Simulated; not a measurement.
`N#[C][GeH2][SH]` → `C#N` + `[SH][GeH]` at 500 K and 1 bar (germylene formation by 1,1-elimination).

Calculated with an electronic-structure code (gas phase, PBE0-D4/def2-TZVP geometries, no zero-point term in ΔE). CCSD(T)/CBS adds triple-zeta CCSD(T) − MP2 to the extrapolated MP2 energy (def2 sets, frozen cores). This one scheme is used for every species. For Ge outer-core shells are correlated without core-valence functions, which leaves a few kJ/mol of doubt a bond. Scalar relativity is left out up to krypton. Each species was taken in one conformer, which may not be the lowest.

```json
{"species": "`N#[C][GeH2][SH]`", "CCSD(T)/CBS energy (Eh)": "-2568.44773", "H − E (kJ/mol)": "127.7", "S (J/(mol·K))": "386.9"}
{"species": "`C#N`", "CCSD(T)/CBS energy (Eh)": "-93.32098", "H − E (kJ/mol)": "60.1", "S (J/(mol·K))": "220.8"}
{"species": "`[SH][GeH]`", "CCSD(T)/CBS energy (Eh)": "-2475.08182", "H − E (kJ/mol)": "64.8", "S (J/(mol·K))": "299.8"}
```

H − E and S are ideal-gas, rigid-rotor, harmonic terms from PBE0-D4/def2-TZVP, for one conformer and one mirror image of each species. 1 Eh = 2625.50 kJ/mol, R = 8.31446 J/(mol·K).

Question: By hand: ΔE, ΔH, ΔS and ΔG.

Answer: ΔE = (-93.32098) + (-2475.08182) − (-2568.44773) = 0.04493 Eh = 118.0 kJ/mol. Δ(H − E) = 60.1 + 64.8 − 127.7 = -2.8, so ΔH = 115.2 kJ/mol. ΔS = 220.8 + 299.8 − 386.9 = 133.7 J/(mol·K). ΔG = 115.2 − 500 × (133.7)/1000 = 48.4 kJ/mol.

Question: By hand: the equilibrium constant, and the temperature at which ΔG would vanish if ΔH and ΔS stayed fixed.

Answer: log₁₀ K = −ΔG/(RT ln 10) = -5.1. ΔG = 0 at ΔH/ΔS = 862 K.

The number of gas molecules changes by +1, which sets the sign of ΔS. A doubt of 5 kJ/mol in ΔE shifts log₁₀ K by 0.5 here. Other conformers and mirror images would add mixing entropy, several J/(mol·K) or more a flexible species. These are equilibria of isolated gas molecules and say nothing of rates. Largest T1 diagnostic: 0.015 (customary marks: 0.02 for closed shells, 0.045 for open ones).

Wall-clock times of runs on species here (3 to 7 atoms): PBE0-D4/def2-TZVP relaxation (3 runs), 1.3 to 15 s each; PBE0-D4/def2-TZVP vibrational analysis (3 runs), 3.6 to 61 s each. They ran on 2 threads of Intel Xeon 6975P-C (where recorded). Some hosts were shared, so the times are rough. The program was a development build.
